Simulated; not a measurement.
A structure relaxed at PBE0-D4/def2-TZVP, charge 0, multiplicity 1:

```xyz
12

B     0.872    0.555   -1.142
C    -0.368   -0.203   -0.645
C    -1.247   -0.705   -1.527
O    -0.615   -0.389    0.688
Si    0.306    0.129    1.942
F    -0.467   -0.371    3.237
H     1.665    1.009   -0.366
H     1.043    0.690   -2.314
H    -2.134   -1.246   -1.211
H    -1.070   -0.570   -2.585
H     1.642   -0.506    1.933
H     0.374    1.606    1.992
```

Problem. Give its formula and SMILES.

Solution. C2H6BFOSi, `BC(=C)O[SiH2]F`.

Problem. Point group (tolerance 0.08 Å, 0.16 Å for H)?

Solution. Cs.

Problem. Summarise the bond lengths by kind.

Solution. 1 × B–C 1.536 Å; 2 × B–H 1.192 to 1.199 Å; 1 × C–C 1.342 Å; 1 × C–O 1.369 Å; 2 × C–H 1.081 to 1.085 Å; 1 × O–Si 1.640 Å; 1 × F–Si 1.589 Å; 2 × H–Si 1.479 Å.

Computed with an electronic-structure code.

Wall-clock time of a run on this molecule (12 atoms): PBE0-D4/def2-TZVP relaxation, 33 s. It ran on 4 threads of Arm Neoverse V2. The host was shared, and the program was a development build.
